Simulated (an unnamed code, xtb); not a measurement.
One start relaxed at several levels (xtb for GFN2-xTB, else the unnamed code in def2-TZVP; the unnamed code runs restricted): TiCl2(OH)2, start shape: square pyramidal with the centre at the apex.

```xyz
7

Ti    -0.0649     0.8702     0.5742
Cl    -0.5509     1.9322    -1.8867
Cl    -2.7651     0.5413     0.4271
O     -0.2593    -1.3472     1.3276
H     -0.5591    -1.9826     0.6588
O      1.6505    -0.1473    -0.6683
H      2.5488     0.1331    -0.4330
```
Charge 0, spin multiplicity 1.

Bonds are judged by distance (1.2 times the sum of covalent radii, 1.32 for bridging hydrogen, 1.5 where pieces are held stiffly; atoms across a flat four-ring of two O, N, S or halogen bridges, and doubly bridged s-block atoms, are not joined).

| level | first stationary point | lowering from it (kcal/mol) | final structure | point group | Cl–Ti bonds (Å) | O–Ti bonds (Å) | O–H bonds (Å) | lowest mode (cm⁻¹) | rough cost (core-s, shared machine) |
|---|---|---|---|---|---|---|---|---|---|
| GFN2-xTB | minimum | 0.0 | same bonds, four-coordinate with largest angles of 123° and 108° | C2v | 2.140 | 1.679 to 1.680 | 0.959 | 128 | - |
| PBE | minimum | 0.0 | same bonds, tetrahedral | C2v | 2.215 | 1.792 | 0.972 | 117 | 400 |
| PBE0 | minimum | 0.0 | same bonds, tetrahedral | C2v | 2.199 | 1.768 | 0.960 | 120 | 900 |
